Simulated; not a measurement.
C2H6ClFSi (`C[SiH2]C(F)Cl`) at its PBE0-D4/def2-TZVP geometry, where that method's forces vanish. Charge 0, multiplicity 1.

```xyz
11

C     1.5101   -0.4158    0.1675
Si    0.1330    0.7461   -0.2932
C    -1.5500   -0.1243   -0.0455
F    -1.6312   -1.2470   -0.8300
Cl   -1.7261   -0.6013    1.6651
H     1.4370   -0.7022    1.2181
H     2.4814    0.0561    0.0040
H     1.4624   -1.3212   -0.4413
H     0.1988    1.1407   -1.7263
H     0.1028    1.9690    0.5494
H    -2.4182    0.4997   -0.2677
```

**Question.** What forces (eV/Å) does PBE-D4/def2-TZVPP give on these atoms in the Gaussian-basis code of the program? (Estimate.)

**Answer.** The program gave:
```
C1  -0.006  0.020 -0.010
Si2  0.007  0.054 -0.001
C3   0.095  0.385  0.075
F4  -0.036 -0.570 -0.444
Cl5 -0.044 -0.087  0.438
H6  -0.012 -0.056  0.198
H7   0.187  0.079 -0.028
H8  -0.004 -0.173 -0.112
H9   0.011  0.048 -0.154
H10  0.005  0.137  0.083
H11 -0.205  0.164 -0.045
```

Wall-clock times of runs on this molecule (11 atoms): PBE-D4/def2-TZVPP single point, 2.1 s; PBE0-D4/def2-TZVPP single point, 2.6 s; PBE0-D4/def2-TZVP relaxation, 21 s. They ran on 4 threads of Arm Neoverse V2. The hosts were shared with other jobs. The program was a development build.
